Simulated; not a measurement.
Reactions of C$_{2}$H$_{8}$OSSi, SMILES `CO[SiH](C)S`.

Computed with an electronic-structure code on PBE0-D4/def2-TZVP structures; ΔE is electronic, products minus reactants. CBS: MP2 limit from def2 TZ/QZ plus the TZ coupled-cluster correction, frozen cores. This one scheme is used for every species. Functionals use def2-TZVPP. B3LYP here is the variant with VWN-RPA as its local correlation; programs differ in this. One conformer a species, not always the lowest.

```json
{"reaction": "`CO[SiH](C)S` + H₂S → `C[SiH](S)S` + CH₃OH", "PBE-D4 (kJ/mol)": "29", "B2PLYP (kJ/mol)": "44", "ωB97M-V (kJ/mol)": "42", "B3LYP-D4 (kJ/mol)": "43"}
{"reaction": "`CO[SiH](C)S` + H₂ → `CO[SiH2]C` + H₂S", "PBE-D4 (kJ/mol)": "61", "B2PLYP (kJ/mol)": "49", "ωB97M-V (kJ/mol)": "55", "B3LYP-D4 (kJ/mol)": "54"}
{"reaction": "`CO[SiH](C)S` + `CCCCl` → `CCCCCl` + `CO[SiH2]S`", "PBE-D4 (kJ/mol)": "61", "B2PLYP (kJ/mol)": "57", "ωB97M-V (kJ/mol)": "61", "B3LYP-D4 (kJ/mol)": "60"}
{"reaction": "`CO[SiH](C)S` + `[SiH3]CS` → `CO[SiH]([SiH3])S` + `CCS`", "PBE-D4 (kJ/mol)": "29", "B2PLYP (kJ/mol)": "41", "ωB97M-V (kJ/mol)": "48", "B3LYP-D4 (kJ/mol)": "37"}
{"reaction": "`CO[SiH](C)S` + `C#CCO` → `CO[SiH](O)S` + `C#CCC`", "PBE-D4 (kJ/mol)": "-140", "B2PLYP (kJ/mol)": "-156", "ωB97M-V (kJ/mol)": "-152", "B3LYP-D4 (kJ/mol)": "-151"}
{"reaction": "`CO[SiH](C)S` + `O[Si](O)(O)[O][Al]([F])[Cl]` → `CO[SiH](C)O[Si](O)(O)O` + `[F][Al]([SH])[Cl]`", "PBE-D4 (kJ/mol)": "-16", "B2PLYP (kJ/mol)": "-17", "ωB97M-V (kJ/mol)": "-20", "B3LYP-D4 (kJ/mol)": "-18"}
{"reaction": "`CO[SiH](C)S` + `N[Si](F)(F)F` → `CN[Si](F)(F)F` + `C[SiH](O)S`", "PBE-D4 (kJ/mol)": "-16", "B2PLYP (kJ/mol)": "-15", "ωB97M-V (kJ/mol)": "-15", "B3LYP-D4 (kJ/mol)": "-13"}
{"reaction": "`CO[SiH](C)S` + `BB(C)Cl` → `CO[SiH](S)Cl` + `BB(C)C`", "PBE-D4 (kJ/mol)": "3", "B2PLYP (kJ/mol)": "2", "ωB97M-V (kJ/mol)": "1", "B3LYP-D4 (kJ/mol)": "1"}
{"reaction": "`CO[SiH](C)S` + `NBF` → `CO[SiH](C)F` + `NBS`", "PBE-D4 (kJ/mol)": "-14", "B2PLYP (kJ/mol)": "-22", "ωB97M-V (kJ/mol)": "-18", "B3LYP-D4 (kJ/mol)": "-17"}
{"reaction": "`CO[SiH](C)S` + H₂O → `C[SiH](O)S` + CH₃OH", "PBE-D4 (kJ/mol)": "0", "B2PLYP (kJ/mol)": "-1", "ωB97M-V (kJ/mol)": "1", "B3LYP-D4 (kJ/mol)": "2"}
```

**Question.** Give the CCSD(T)/CBS values in the same order. (Estimate.)

**Answer.** Computed: 40, 56, 58, 42, -157, -18, -16, 2, -21, 4 kJ/mol.

Largest T1 diagnostic: 0.012, for `CO[SiH]([SiH3])S`.

Wall times of runs on species here (2 to 19 atoms): PBE-D4/def2-TZVPP single point (28 runs), 0.1 to 14 s each on 2 to 6 threads, plus one NVIDIA H100 GPU for 2 of the runs; B3LYP-D4/def2-TZVPP single point (28 runs), 0.1 to 21 s each on 2 to 6 threads, plus one NVIDIA H100 GPU for 2 of the runs; PBE0-D4/def2-TZVP relaxation (28 runs), 0.15 s to 4.1 min each on 2 to 6 threads, plus one NVIDIA H100 GPU for 5 of the runs; PBE0-D4/def2-TZVP vibrational analysis (25 runs), 0.15 s to 10 min each on 2 to 4 threads, plus one NVIDIA H100 GPU for 3 of the runs. They ran on various AMD EPYC, Arm Neoverse and Intel Xeon processors (where recorded). Some hosts and some GPUs were shared, and the program was a development build.
